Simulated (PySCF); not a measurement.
Molecule: SMILES O=[N+]([O-])C1=CC=CS1, C4H3NO2S.

Geometry (Å), atoms numbered from 1 in this order:
```xyz
11

O     2.4305    1.4727   -0.7981
N     2.0089    0.3488   -0.6134
O     2.6365   -0.6782   -0.7465
C     0.6376    0.2338   -0.2030
C    -0.0356   -0.9279    0.0781
C    -1.3751   -0.6589    0.4495
C    -1.6621    0.6865    0.4317
S    -0.3224    1.6494   -0.0252
H     0.4360   -1.9077    0.0133
H    -2.1029   -1.4247    0.7190
H    -2.6114    1.1657    0.6703
```

Geometry PBE0-D3(BJ)/def2-SVP throughout; GIAO in PySCF 2.14.0 with density-fitted response routines, gas phase, one conformer, non-relativistic; equivalent atoms averaged; basis pcSseg-1.

(1) How do the shifts δ (against H2O, TMS, CS2 at the same level) depend on the functional? (a selection of nuclei; ppm; last column core-seconds on 1 thread of an Arm Neoverse V2, shared host; the GGAs took longer than the global hybrids here, which isn't the general rule, and the cause wasn't traced)

(2) Which nucleus among those listed moves most, in ppm?

Results:

(1) 
```csv
functional,kind,O1/O3,C4,C7,C6,C5,S8,H9,H11,H10,core-s
LDA,LDA,615.5,168.7,142.4,135.8,135.8,253.0,7.80,7.15,7.07,17
BP86,GGA,596.1,162.3,136.8,130.1,130.1,236.0,7.74,7.10,7.00,20
KT2,GGA,568.0,153.3,128.1,122.2,121.7,211.0,7.65,7.01,6.92,20
mPW1PW91,global hybrid,619.2,162.6,141.1,131.5,133.6,221.5,7.97,7.31,7.08,14
B97-2,global hybrid,605.5,159.3,137.6,128.4,130.3,217.9,7.92,7.26,7.04,13
BHandHLYP,global hybrid,638.1,164.4,146.4,132.1,137.1,215.2,8.13,7.42,7.04,13
```

(2) O1/O3 (oxygen bonded to N): from 568.0 ppm with KT2 to 638.1 ppm with BHandHLYP. The smallest spread is 0.16 ppm, at H10. Proton shifts span only some 12 ppm, so a few tenths of a ppm matter as much there as several ppm in carbon.
